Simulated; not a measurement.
Results of a calculation; reference values are marked as such.
Problem. Valence configurations of Bh (all share [Rn]). Level of theory: scalar-relativistic Kohn-Sham, PBE, spin-polarised, spherical densities, point nucleus; open shells are filled with parallel spins first (spin-orbit coupling, left out, can overturn this in heavy ions) (a radial shooting solver on a logarithmic mesh with Libxc functionals). Order these by energy: 5f13 6d4 7s1 7p3; 5f14 6d4 7s1 7p2; 5f14 6d5 7s1 7p1; 5f13.5 6d5 7s2 7p0.5; 5f14 6d4 7s2 7p1; 5f14 6d5 7s2; 5f14 6d5.5 7s1.5; 5f13 6d5 7s2 7p1; 5f14 6d6 7p1; 5f14 6d6 7s1.

Solution. From the lowest, in eV above it: 5f14 6d5 7s2 0.000; 5f14 6d5.5 7s1.5 1.621; 5f14 6d6 7s1 3.256; 5f14 6d5 7s1 7p1 4.228; 5f14 6d4 7s2 7p1 4.563; 5f14 6d4 7s1 7p2 9.588; 5f14 6d6 7p1 9.860; 5f13.5 6d5 7s2 7p0.5 17.991; 5f13 6d5 7s2 7p1 37.910; 5f13 6d4 7s1 7p3 50.916. NIST lists [Rn] 5f14 6d5 7s2 as the ground configuration; this level of theory agrees among the configurations tried. The energies are those of spherical high-spin densities, not of single terms.

Time and hardware: 10 timed runs behind this took 0.59 to 0.75 s of wall time each (median 0.68 s), on one thread (processor not recorded).
